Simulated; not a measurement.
Values are calculated unless marked as measured or tabulated.
The astatine ion At+, configuration [Xe] 4f14 5d10 6s1 6p5 (not the ground configuration).

Level of theory: scalar-relativistic Kohn-Sham, BLYP, spin-polarised, spherical densities, finite nucleus; open shells are filled with parallel spins first (spin-orbit coupling, left out, can overturn this in heavy ions); Fermi nuclear charge, rms radius 5.5391 fm (a radial shooting solver on a logarithmic mesh with Libxc functionals).

Energy parts (eV):
part                       energy
total                  -622057.66
kinetic                 710172.54
electron-nucleus      -1557348.93
Hartree                 236323.90
exchange-correlation    -11205.18

Orbitals (lengths in bohr, moments of r in powers of bohr; <r^-3> diverges for s and p1/2; r(max) is where P^2 peaks):
orbital  occ.  eigenvalue (eV)   <1/r>    r(max)  <r^-3>
1s up       1        -95876.38   107.2  0.009302       -
1s down     1        -95876.32   107.2  0.009302       -
2s up       1        -17392.04   25.21   0.05433       -
2s down     1        -17392.01   25.21   0.05433       -
2p up       3        -14800.58   21.86   0.04555   34180
2p down     3        -14800.55   21.86   0.04555   34180
3s up       1        -4251.386   9.337    0.1533       -
3s down     1        -4251.348   9.337    0.1533       -
3p up       3        -3515.799   8.373    0.1542    8039
3p down     3        -3515.759   8.373    0.1542    8039
3d up       5        -2797.981   7.834    0.1257   952.7
3d down     5        -2797.944   7.834    0.1257   952.7
4s up       1        -1009.050   4.040    0.3434       -
4s down     1        -1008.988   4.040    0.3434       -
4p up       3        -768.0405   3.612    0.3636    2019
4p down     3        -767.9724   3.612    0.3636    2019
4d up       5        -499.1819   3.255    0.3684   213.7
4d down     5        -499.1049   3.255    0.3684   213.7
4f up       7        -205.0292   2.883    0.3274   45.00
4f down     7        -204.9454   2.883    0.3274   45.01
5s up       1        -196.9105   1.743    0.7358       -
5s down     1        -196.7526   1.743    0.7359       -
5p up       3        -127.3214   1.500    0.8192   410.3
5p down     3        -127.1369   1.501    0.8193   410.8
5d up       5         -50.0708   1.171    0.9648   30.99
5d down     5         -49.6676   1.177    0.9634   31.30
6s up       1         -29.2499  0.6782     1.697       -
6s down     0         -28.0383  0.6788     1.691       -
6p up       3         -15.4982  0.5238     2.092   48.18
6p down     2         -14.4148  0.5150     2.105   46.28

The highest occupied level is 6p down at -14.415 eV. The configuration is held as typed, so some empty levels lie below it. The density falls to 0.001 e/bohr^3 at r = 4.38 bohr. Spin moment in Bohr magnetons: 2. The electron density at the nucleus is 3.808e+06 e/bohr^3 (large components only). The spin density at the nucleus is 503.1 e/bohr^3 (1s 0.9, 2s 0.7, 3s 0.4, 4s 0.0, 5s 0.4, 6s 500.7).

The calculation behind this took 0.38 s of wall time on one thread (processor not recorded).
